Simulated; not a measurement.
Intended: C4H10In, doublet, at a GFN2-xTB geometry (such geometries of metal compounds can be far from the true shape) (the spin is typed, not shown lowest) (all electrons, no relativity), the program with B3LYP/3-21G.

Input for the program:
Input:
```yaml
crystal:
  periodic: [false, false, false]
  atoms:
    - {symbol: In, position_ang: [0.52255082, 0.11091274, 0.09546448]}
    - {symbol: C, position_ang: [-0.95838512, -0.71695823, 1.86304033]}
    - {symbol: C, position_ang: [-0.70962100, -2.19533506, 2.09301009]}
    - {symbol: H, position_ang: [-1.96947651, -0.54010065, 1.48625371]}
    - {symbol: H, position_ang: [-0.81678652, -0.14472989, 2.78228406]}
    - {symbol: H, position_ang: [0.30234153, -2.36652019, 2.46531725]}
    - {symbol: H, position_ang: [-0.83238832, -2.75924332, 1.16515931]}
    - {symbol: H, position_ang: [-1.40770894, -2.61020520, 2.82733321]}
    - {symbol: C, position_ang: [-0.32756829, 0.44693269, -2.17777208]}
    - {symbol: C, position_ang: [-0.86797167, 1.85804339, -2.30665015]}
    - {symbol: H, position_ang: [-1.12384716, -0.29317635, -2.29476362]}
    - {symbol: H, position_ang: [0.45050344, 0.25202494, -2.91862042]}
    - {symbol: H, position_ang: [-0.06947519, 2.59339005, -2.18885308]}
    - {symbol: H, position_ang: [-1.62751592, 2.05432304, -1.54594336]}
    - {symbol: H, position_ang: [-1.32935978, 2.02341681, -3.28569579]}
basis:
  gaussian:
    orbitals: 3-21G.json
hamiltonian:
  xc: b3lyp
magnetization: {spin_polarized: true, initial_magnetization: 1}
total_charge: 0.5
```
The basis file holds 3-21G in the JSON format of the Basis Set Exchange.

Output, abridged:

```
Error: invalid value for `total_charge`: a molecule in open space takes a whole number
```

Q: Find the mistake and give the fix.

A: The charge isn't a whole number. The program stops before any SCF cycle: `Error: invalid value for 'total_charge': a molecule in open space takes a whole number`. Mend: a whole number.
```diff
 magnetization: {spin_polarized: true, initial_magnetization: 1}
-total_charge: 0.5
```
The mended run converges to -5875.15504 Eh.
